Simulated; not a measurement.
Reaction (ligand exchange at a Zn–C bond): `N[CH]([SiH3])[ZnH]` + NH₃ → `[NH2][ZnH]` + `NC[SiH3]`

Computed with an electronic-structure code on PBE0-D4/def2-TZVP structures; ΔE is electronic, products minus reactants. CBS: MP2 limit from def2 TZ/QZ plus the TZ coupled-cluster correction, frozen cores. This one scheme is used for every species. Functionals use def2-TZVPP. B3LYP here is the variant with VWN-RPA as its local correlation; programs differ in this. Scalar relativity is left out up to krypton. One conformer a species, not always the lowest.

Question: Is it downhill or uphill in electronic energy at CCSD(T)/CBS, and by how much? (An estimate is asked.)

Answer: the program gave: Downhill: ΔE = -47.4 kJ/mol.

Question: What do these levels give: PBE-D4, B3LYP-D4, B3LYP, SCS-MP2/def2-TZVPP, CCSD/def2-TZVPP, HF/CBS(def2)? (Estimate.)

Answer: the program gave: PBE-D4 -37.1, B3LYP-D4 -44.8, B3LYP -51.3, SCS-MP2/def2-TZVPP -51.6, CCSD/def2-TZVPP -51.0, HF/CBS(def2) -66.8 kJ/mol.

Largest T1 diagnostic among the species: 0.016.

In def2-TZVPP, CCSD(T) changes the Hartree–Fock value by +17.6 kJ/mol (the triples alone add +3.6 kJ/mol) and MP2 changes it by +16.8 kJ/mol. The D4 term adds +6.5 kJ/mol with B3LYP and +3.6 kJ/mol with PBE0; it sums over pairs of atoms, weighted by their polarisabilities, and B3LYP, whose exchange is more repulsive, gets the larger term. From PBE to PBE0 (25 % exact exchange), in def2-TZVPP and without D4, ΔE moves by −4.3 kJ/mol.

Wall times of runs on species here (4 to 11 atoms): PBE0-D4/def2-TZVPP single point (4 runs), 0.46 to 4 s each on 2 to 4 threads; PBE0-D4/def2-TZVP vibrational analysis (3 runs), 7.5 to 81 s each on 2 threads. They ran on various AMD EPYC and Arm Neoverse processors (where recorded). Some hosts were shared, so the times are rough. The program was a development build.
